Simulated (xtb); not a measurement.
Sn(H)2(Cl)(OMe) (CH₅ClOSn), SMILES C[O][SnH2][Cl]. All values are semi-empirical tight-binding results from xtb (GFN2-xTB unless named), good for trends rather than for accurate numbers. The structure is a stationary point at GFN2-xTB. Other conformers were not sampled.

Optimised geometry:

```xyz
9

Sn     0.4264    -0.1379     0.4272
Cl     0.6788     1.1135    -1.4691
O     -1.3324    -1.0049     0.2531
C     -2.5666    -0.4149    -0.0520
H      1.3659    -1.5269     0.5019
H      0.5583     0.8591     1.8079
H     -2.9438     0.1893     0.7757
H     -3.2625    -1.2346    -0.2344
H     -2.5170     0.2076    -0.9486
```

For metal compounds this method's bond lengths and energies can be far off.

| Property | Value |
|---|---|
| orbital gap | 4.35 eV |
| zero-point energy | 32.6 kcal/mol |
| G − E(el) at 298.15 K (modified RRHO) | 11.8 kcal/mol |

Give the atomic charges and the Wiberg bond orders between heavy atoms. (The exact figures need the calculation; the answer reports its results.)

charges (e) Sn1 0.31, Cl2 -0.15, O3 -0.39, C4 0.06, H5 0.05, H6 0.03, H7 0.02, H8 0.05, H9 0.02. Bond orders Sn1–Cl2 1.01, Sn1–O3 0.86, O3–C4 1.01.
